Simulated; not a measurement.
Input (RPA@PBE/cc-pV(Q+d)Z): A basis named .json is the Basis Set Exchange file of that set.

Input:
```yaml
crystal:
  periodic: [false, false, false]
  atoms:
    - {symbol: C, position_ang: [0.05865618, -0.88037539, 0.07896597]}
    - {symbol: C, position_ang: [-1.20765746, -0.54490941, 0.10147258]}
    - {symbol: F, position_ang: [-1.80648215, 0.60630057, 0.02029001]}
    - {symbol: Cl, position_ang: [1.33991758, 0.29425739, -0.08387619]}
    - {symbol: H, position_ang: [0.37374817, -1.90737191, 0.16065381]}
basis:
  gaussian:
    orbitals: cc-pV_Q+d_Z.json
hamiltonian:
  xc: pbe
magnetization: {spin_polarized: true, initial_magnetization: 1}
correlation: {method: rpa, electrons: outside_noble_gas}
```

Output:

```
WARN dft: RAYON_NUM_THREADS=1 ignored (pool sized by the plan → 1); use --threads N
Functional definition: PBE
integrals: 0.76 GiB planned
1575 factors; integrals over basis functions are off by at most 8.6e-4 eV
mean field: 1.49 GiB planned
mean field evaluation 1: about -17312.1879 eV, gradient 3.9e1 eV
mean field evaluation 2: about -17312.1845 eV, gradient 3.9e1 eV
mean field evaluation 4: about -17318.3535 eV, gradient 1.5e1 eV
mean field evaluation 8: about -17319.1186 eV, gradient 2.3e-1 eV
mean field evaluation 16: about -17319.1188 eV, gradient 1.7e-4 eV
mean field evaluation 32: about -17317.5504 eV, gradient 1.5e0 eV
mean field -17319.11880290 eV, -636.4658766863 hartree, gradient 3.5e-6 eV, S^2 0.758003; 3 other end points of the search recorded, 0 dependent functions left out
8 core orbitals not correlated
reference -17284.64945414 eV, -635.1991514834 hartree; 12, 11 occupied and 239, 240 virtual orbitals, 1575 factors
Total energy: -17319.00372006 eV, -636.4616474700 hartree
```
